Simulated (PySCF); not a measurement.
C4H12O4Ti (SMILES C[O][Ti]([O]C)([O]C)[O]C), singlet, at a GFN2-xTB geometry (such geometries of metal compounds can be far from the true shape). Base run: B3LYP/STO-3G (PySCF).

Input for PySCF:
```python
from pyscf import gto, scf, dft

mol = gto.Mole()
mol.atom = '''
    Ti    0.19602624   -0.03307698    0.08517431
    O    -1.51939867    0.14731289    0.35357079
    C    -1.98994423    0.64490125    1.57025692
    H    -1.59867019    1.66230384    1.74866106
    H    -3.08982221    0.68845792    1.54398018
    H    -1.68060457   -0.00915351    2.40409188
    O     0.33180974   -0.84766475   -1.42954178
    C    -0.42435284   -0.66480244   -2.58306497
    H     0.01990371    0.11992038   -3.21776086
    H    -0.44832220   -1.60085573   -3.16140320
    H    -1.46054878   -0.38028409   -2.32597764
    O     0.88996103   -0.95604241    1.37931825
    C     0.88730172   -2.34777466    1.38082381
    H     1.41376826   -2.74208824    0.49486502
    H     1.39712590   -2.71598517    2.28409083
    H    -0.14871883   -2.73233309    1.38303900
    O     0.89298050    1.55622209    0.11421783
    C     0.65260328    2.51505484   -0.86437782
    H    -0.40364078    2.48363879   -1.19361958
    H     0.86303675    3.51669816   -0.45871038
    H     1.30744687    2.35447787   -1.73743967
'''
mol.basis = 'sto-3g'
mol.verbose = 4
mol.build()

mf = dft.RKS(mol)
mf.xc = 'b3lyp'
mf.kernel()
mf.analyze()
```

Variants of this job, named by their change:

| change | ΔE vs base (mEh) | fitting functions | dipole (D) | outcome |
|---|---|---|---|---|
| base | 0.000 | - | 1.25 | converged |
| auxbasis = even-tempered beta=1.6 | (withheld) | (withheld) | 1.26 | converged |
| auxbasis = def2-universal-jkfit | -3.462 | 1088 | 1.25 | converged |
| auxbasis = even-tempered beta=2.0 | -8.474 | 645 | 1.26 | converged |
| auxbasis = even-tempered beta=3.0 | (withheld) | (withheld) | 1.26 | converged |
| auxbasis = cc-pvtz-jkfit | - | - | - | input refused |
| auxbasis = autoaux | -8.196 | 867 | 1.26 | converged |
| auxbasis = cc-pvqz-jkfit | - | - | - | input refused |
| exchange = seminumerical (SGX) (with mf = sgx.sgx_fit(mf, auxbasis='def2-universal-jfit'); with mf.with_df.dfj = True) | -20.170 | 613 | 1.25 | converged |
| auxbasis = default (with mf = mf.density_fit()) | -3.462 | 1088 | 1.25 | converged |

Complete the blanks.


- auxbasis = even-tempered beta=1.6, ΔE vs base (mEh): -7.737
- auxbasis = even-tempered beta=1.6, fitting functions: 900
- auxbasis = even-tempered beta=3.0, ΔE vs base (mEh): -15.701
- auxbasis = even-tempered beta=3.0, fitting functions: 418

A fitting set is made for a task (jfit for Coulomb, jkfit for Coulomb and exchange, ri for correlation) and for a family of orbital bases.

- auxbasis = cc-pvtz-jkfit: ended with `pyscf.lib.exceptions.BasisNotFoundError: Basis set not found for Ti in cc-pvtz-jkfit`
- auxbasis = cc-pvqz-jkfit: ended with `pyscf.lib.exceptions.BasisNotFoundError: Basis set not found for Ti in cc-pvqz-jkfit`
